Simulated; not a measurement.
Values are calculated unless marked as measured or tabulated.
All-electron atom: Dy III in [Xe] 4f10. Code: a radial shooting solver on a logarithmic mesh with Libxc functionals. Model: scalar-relativistic Kohn-Sham, SOGGA, spin-polarised, spherical densities, point nucleus; open shells are filled with parallel spins first (spin-orbit coupling, left out, can overturn this in heavy ions).

Unscreened Slater integrals over Kohn-Sham orbitals (eV). They are taken over the spin-up orbitals. Empty in this configuration: 6s.

| integral | value |
|---|---|
| F0(4f,4f) | 30.107 |
| F2(4f,4f) | 13.917 |
| F4(4f,4f) | 8.6580 |
| F6(4f,4f) | 6.2085 |
| F0(4f,5p) | 19.193 |
| F2(4f,5p) | 6.6291 |
| G2(4f,5p) | 3.6437 |
| G4(4f,5p) | 2.7570 |
| F0(4f,5s) | 21.739 |
| G3(4f,5s) | 4.2290 |
| F0(4f,6s) | 9.4167 |
| G3(4f,6s) | 0.40363 |
| F0(5p,5p) | 16.080 |
| F2(5p,5p) | 8.6388 |
| F0(5p,5s) | 17.294 |
| G1(5p,5s) | 11.492 |
| F0(5p,6s) | 8.9305 |
| G1(5p,6s) | 0.78018 |
| F0(5s,5s) | 18.909 |
| F0(5s,6s) | 9.0976 |
| G0(5s,6s) | 0.41999 |
| F0(6s,6s) | 7.2612 |

Derived for the open shells (J is the average intra-shell exchange parameter used in DFT+U). 4f: F4/F2 = 0.622, F6/F2 = 0.446, J = (286 F2 + 195 F4 + 250 F6)/6435 = 1.122 eV.

The run behind this needed 0.28 s (wall time) on one thread (processor not recorded).
